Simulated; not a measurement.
At52+, configuration [Ar] 3d10 4s2 4p3.

Calculated with a radial shooting solver on a logarithmic mesh with Libxc functionals: Dirac Kohn-Sham, PBE, spin-unpolarised, spherical densities, point nucleus; open shells are shared between the two j in proportion to 2j + 1.

Energy parts (eV):
total: -568126.93
kinetic: 680273.85
electron-nucleus: -1344209.63
Hartree: 104055.71
exchange-correlation: -8246.86

Orbitals (lengths in bohr, moments of r in powers of bohr):
orbital,occ.,eigenvalue (eV),<r^2>
1s1/2,2,-98625.78,0.0003248
2s1/2,2,-20178.02,0.004834
2p1/2,2,-19519.93,0.003383
2p3/2,4,-16911.06,0.004550
3s1/2,2,-6935.420,0.03036
3p1/2,2,-6646.529,0.02740
3p3/2,4,-6035.228,0.03308
3d3/2,4,-5580.912,0.02486
3d5/2,6,-5450.528,0.02637
4s1/2,2,-3348.374,0.1183
4p1/2,1,-3221.988,0.1155
4p3/2,2,-3015.174,0.1321

The highest occupied level is 4p3/2 at -3015.2 eV. Summed over all electrons, <r^2> = 1.157 bohr^2, which gives a Langevin (diamagnetic) susceptibility term of -0.916 x 10^-6 cm^3/mol. The density falls to 0.001 e/bohr^3 at r = 0.84 bohr.

Cost: the run behind this took 0.13 s on one thread (processor not recorded).
